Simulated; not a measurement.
As2+, 31 electrons, occupied as [Ar] 3d10 4s2 4p1 (the NIST ground configuration).

All-electron calculation, Dirac Kohn-Sham, BLYP, spin-unpolarised, spherical densities, point nucleus; open shells fill j = l - 1/2 first. Program: a radial shooting solver on a logarithmic mesh with Libxc functionals.

Energy parts (eV):
total: -61507.644
kinetic: 62900.436
electron-nucleus: -147812.320
Hartree: 25678.031
exchange-correlation: -2273.791

Orbitals (lengths in bohr, moments of r in powers of bohr):
orbital	occ.	eigenvalue (eV)	<r^4>	small-component weight
1s1/2	2	-11740.34	0.00001998	1.43e-02
2s1/2	2	-1507.704	0.004068	2.78e-03
2p1/2	2	-1349.602	0.002835	2.78e-03
2p3/2	4	-1313.005	0.003039	2.72e-03
3s1/2	2	-211.1491	0.2736	6.49e-04
3p1/2	2	-158.0476	0.3298	5.98e-04
3p3/2	4	-153.0113	0.3533	5.82e-04
3d3/2	4	-62.1403	0.7534	4.57e-04
3d5/2	6	-61.4080	0.7748	4.52e-04
4s1/2	2	-33.3794	21.57	9.41e-05
4p1/2	1	-22.8765	43.88	6.85e-05
4p3/2	0	-22.4733	46.37	6.69e-05
4d3/2	0	-10.0220	312.3	2.87e-05
4d5/2	0	-9.9949	315.7	2.87e-05
5s1/2	0	-10.8222	639.6	2.44e-05

The highest occupied level is 4p1/2 at -22.876 eV. For comparison, the ionisation energy in NIST's Atomic Spectra Database is 28.35 eV (measured). In exact Kohn-Sham theory the highest level is minus the ionisation energy, but local and semilocal functionals leave it too shallow, through self-interaction and a potential that decays too fast; potentials with the right tail come closer. The density falls to 0.001 e/bohr^3 at r = 3.56 bohr. Summed over all electrons, <r^2> = 22.25 bohr^2, which gives a Langevin (diamagnetic) susceptibility term of -17.6 x 10^-6 cm^3/mol.

Run on one thread of a shared host, so times are rough (Intel(R) Xeon(R) Platinum 8559C): 0.13 s of CPU time, 0.13 s wall, 16 iterations on 2541 mesh points.

Beside tabulated values, note that spin-unpolarised runs miss the spin-polarisation part of the exchange energy of open shells.
